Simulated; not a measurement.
Ni II, 27 electrons, occupied as [Ar] 3d9. Method: Dirac Kohn-Sham, LDA (Slater exchange, Perdew-Wang correlation), spin-unpolarised, spherical densities, finite nucleus; open shells fill j = l - 1/2 first; Fermi nuclear charge, rms radius 3.7757 fm; computed with a radial shooting solver on a logarithmic mesh with Libxc functionals.

X-ray form factor f0, the Fourier transform of the density (f0(0) = 27):

sin(theta)/lambda (1/angstrom)  f0 (electrons)
0.05                                    26.632
0.1                                     25.611
0.15                                    24.131
0.2                                     22.405
0.25                                    20.597
0.3                                     18.819
0.4                                     15.582
0.5                                     12.935
0.6                                     10.900
0.8                                      8.319
1                                        6.959
1.25                                     5.938
1.5                                      5.115
2                                        3.632

Timing: the run behind this took 0.11 s on one thread (processor not recorded).
